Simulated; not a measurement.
Coupled-cluster diagnostics for SiH2Me(nBu) (C5H14Si).

Geometry of the singlet (PBE-D4/def2-SVP):

```tsv
atom	x (Å)	y (Å)	z (Å)
Si1	1.5419	0.8397	-1.1565
H2	1.5310	0.2686	-2.5546
H3	1.0707	2.2713	-1.2547
C4	3.3011	0.7926	-0.4610
H5	3.6745	-0.2501	-0.3999
H6	3.3357	1.2288	0.5583
H7	3.9997	1.3678	-1.1017
C8	0.3399	-0.1443	-0.0658
C9	-1.1106	-0.1698	-0.5742
C10	-2.0769	-1.0080	0.2788
C11	-2.2927	-0.4800	1.6986
H12	0.7324	-1.1831	0.0226
H13	0.3928	0.2851	0.9594
H14	-1.4980	0.8724	-0.6416
H15	-1.1254	-0.5597	-1.6157
H16	-3.0567	-1.0604	-0.2443
H17	-1.7030	-2.0559	0.3233
H18	-3.0251	-1.0993	2.2549
H19	-1.3528	-0.4772	2.2882
H20	-2.6783	0.5616	1.6859
```

Correlated methods freeze 10 core orbitals.

Question: Estimate the CCSD(T) correlation energy, the shares of MP2 and (T), T1 and the reference's ⟨S²⟩ for: charge 0, singlet, own geometry in def2-SVP; charge 1, doublet, vertical in def2-SVP; and the rough time on 4 threads of Intel Xeon on a shared host.

Answer: 
| state | basis | correlation (eV) | MP2 share (%) | (T) share (%) | T1 | ⟨S²⟩ (pure) | wall time |
| --- | --- | --- | --- | --- | --- | --- | --- |
| charge 0, singlet, own geometry | def2-SVP | -25.878 | 87.5 | 2.9 | 0.008 | 0.00 (0.00) | 52 s |
| charge 1, doublet, vertical | def2-SVP | -25.392 | 86.7 | 3.1 | 0.026 | 0.76 (0.75) | 4.6 min |
Customary marks for T1 are 0.02 (closed shells), 0.045 (open shells) and about 0.05 (3d metals). T1 exceeds 0.02 in 1 of 2 rows and 0.045 in 0; the higher it lies, the less the single-reference result can be trusted.
